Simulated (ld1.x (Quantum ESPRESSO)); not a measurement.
**Es (Z = 99): excitation energies, all-electron against ultrasoft**

ld1.x (Quantum ESPRESSO) 7.5 input, shortened:

```
&input
   title='Es', zed=99., rel=1, dft='PBESOL', iswitch=3,
   config='[Rn] 5f11 6d0 7s2 7p0'
 /
 &inputp
   pseudotype=3, tm=.true., lloc=-1, rcloc=1.15,
   nlcc=.true., new_core_ps=.true., rcore=0.95,
   which_augfun='PSQ', rmatch_augfun=1.05
 /
8
6S  1  0   2.00   0.00  1.70  1.90  0.0
7S  2  0   2.00   0.00  1.70  1.90  0.0
6P  2  1   6.00   0.00  2.85  3.20  0.0
7P  3  1   0.00   0.00  2.85  3.20  0.0
6D  3  2   0.00   0.00  2.35  2.60  0.0
6D  3  2   0.00   1.80  2.35  2.60  0.0
5F  4  3  11.00   0.00  1.05  1.45  0.0
5F  4  3   0.00   1.20  1.05  1.45  0.0
 &test
   configts(1)='5f11 6s2 6p6 6d0 7s2 7p0'
 /
```

Energies are relative to the spin-unpolarised reference configuration 5f11 6s2 6p6 6d0 7s2 7p0; without spin polarisation the order of configurations can differ from experiment. Not all tests gave a result: test run stopped at test 4 of 7 (negative rho). The frozen-core shift is the all-electron ΔE with the core orbitals held at their reference shape minus the fully relaxed ΔE.

Its overlap operator is not positive definite in a basis up to 400 Ry (lowest eigenvalue s -0.14, p -1.21), so the file is unfit for use: the generalised eigenproblem breaks down once the basis is large enough, and its test numbers describe a broken file.

```json
{"valence configuration": "5f11 6s2 6p6 6d0 7s1 7p0", "charge": "+1", "ΔE all-electron (eV)": "6.684", "error AE − PS (meV)": "-6.7", "frozen-core shift (meV)": "+5.8"}
{"valence configuration": "5f11 6s2 6p6 6d0 7s0 7p0", "charge": "+2", "ΔE all-electron (eV)": "19.073", "error AE − PS (meV)": "-30", "frozen-core shift (meV)": "+16"}
{"valence configuration": "5f10 6s2 6p6 6d0 7s0 7p0", "charge": "+3", "ΔE all-electron (eV)": "45.446", "error AE − PS (meV)": "-411", "frozen-core shift (meV)": "n/a"}
```

Levels in the configuration 5f11 6s2 6p6 6d0 7s1 7p0:

```tsv
level	all-electron (eV)	pseudo (eV)
5f	-11.293	-11.311
6s	-65.038	-65.077
6p	-31.358	-31.414
7s	-9.450	-9.454
```

Note: ghost state, extra bound levels that the all-electron valence spectrum of the same l lacks: d at -69.4 eV (s, p not tested). A true bound ghost makes a file unfit for plane-wave use.

The run behind this took 5.8 s of wall time on one thread (processor not recorded).
